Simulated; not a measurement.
## A barrier at the coupled-cluster level

Start structure (CH$_{8}$AsBO$_{2}$, singlet), relaxed at PBE0-D4/def2-TZVP:

```
13
angstrom
B -1.0103 -0.7625 -0.2753
C -0.2445 -1.1810 1.0302
O -1.4522 -1.6607 -1.2120
O -1.2556 0.5556 -0.5216
H 1.9013 0.9537 -0.4221
As 1.4669 2.3814 -0.7149
H -0.0403 -0.3265 1.6760
H -0.8119 -1.9170 1.6087
H 0.7142 -1.6499 0.7845
H -1.2540 -2.5718 -0.9907
H -1.7155 0.6869 -1.3563
H 2.8203 2.9367 -0.2824
H 0.8818 2.5549 0.6758
```

The step: CH₅BO₂ ([CH3][B]([OH])[OH]) + AsH₃ → BAsH₄O₂ ([OH][B]([OH])[AsH2]) + CH₄; bonds formed: B1–As6, C2–H5; bonds broken: B1–C2, H5–As6. Program: an electronic-structure code. Basis: def2-TZVPP and def2-QZVPP. Cores are frozen in the correlated methods. Filled d shells of the heavier atoms are correlated. The def2 sets are not built for correlating such inner shells, so the correlated values are less sure here. Extrapolation: Hartree–Fock as exp(−7.88 √X), correlation as X^−2.97. Energies below are by CCSD(T) at an estimated basis limit (MP2 extrapolated from triple and quadruple zeta, plus CCSD(T) − MP2 in triple zeta).

(1) What are the electronic barrier and the energy of the step, from the start structure to the end structure? (An estimate is asked for; the value comes from the calculation.)

T1 diagnostic: at most 0.012.

Results:

(1) By the calculation: Barrier 55.39 kcal/mol; step energy -1.48 kcal/mol (downhill); reverse barrier, their difference, 56.87 kcal/mol. Barrier and step energy count from the start structure, the reverse barrier from the end structure.

The saddle point: One imaginary mode of 1034i cm⁻¹.
| pair | start (Å) | saddle (Å) | end (Å) |
| --- | --- | --- | --- |
| B1–As6 | 4.03 | 2.29 | 2.06 |
| C2–H5 | 3.36 | 1.43 | 1.09 |
| B1–C2 | 1.57 | 1.78 | 3.57 |
| H5–As6 | 1.52 | 1.93 | 3.90 |

Zero-point energy (harmonic, PBE0-D4): ZPE is 58.97 kcal/mol at the start and 58.36 kcal/mol at the saddle, so the barrier goes from 55.39 to 54.79 kcal/mol.

Labels in which every atom is bracketed show which atoms are joined, not bond orders.

For scale, one of the runs: CCSD(T)/def2-TZVPP, 284 basis functions, launched by `dft run in.yaml --threads 8 --pin off --events-out ev --progress --plain --max-ram 19148MiB`. The run took 4.9 min on 8 CPU threads of an Arm Neoverse V1 (shared host), with 8.7 GiB of host memory at its peak.
